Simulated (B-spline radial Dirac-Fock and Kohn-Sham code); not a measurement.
## Am⁸⁰⁺: scattering cross sections and density moments

System: americium as Am⁸⁰⁺, configuration 1s2 2s2 2p6 3s2 3p3.

Model: configuration-average Dirac-Fock orbitals. Program: a radial finite-basis atomic code.

| Property | Result |
| --- | --- |
| Sum of ⟨r⟩ | 1.092 bohr |
| Sum of ⟨r²⟩ | 0.1271 bohr² |
| Sum of ⟨1/r⟩ | 548.30 per bohr |
| Langevin diamagnetic susceptibility | -0.101 × 10⁻⁶ cm³/mol |
| Lamb shielding (α²/3)Σ⟨1/r⟩ | 9733 ppm |

Coherent scattering is the Thomson cross section weighted by f₀², without anomalous dispersion; incoherent scattering is Klein-Nishina weighted by S. The Lamb formula is the non-relativistic shielding expression. Electron correlation is left out. A dash stands where the photon energy is too low for the approximation behind that column; near and below the binding energies the other columns are rough too.

| hν (keV) | coherent (b) | incoherent (b) | incoherent per electron (b) |
| --- | --- | --- | --- |
| 2 | 149.4 | – | – |
| 8.0478 | 145.8 | – | – |
| 10 | 143.8 | – | – |
| 20 | 128.8 | – | – |
| 50 | 76.84 | – | – |
| 100 | 37.34 | 3.715 | 0.248 |
| 500 | 3.022 | 3.812 | 0.254 |
| 1000 | 0.8462 | 2.995 | 0.200 |

Incoherent scattering overtakes coherent scattering between 100 and 500 keV.

Values without a named source are computed, but for edge energies of neutral atoms, which are taken from tables.
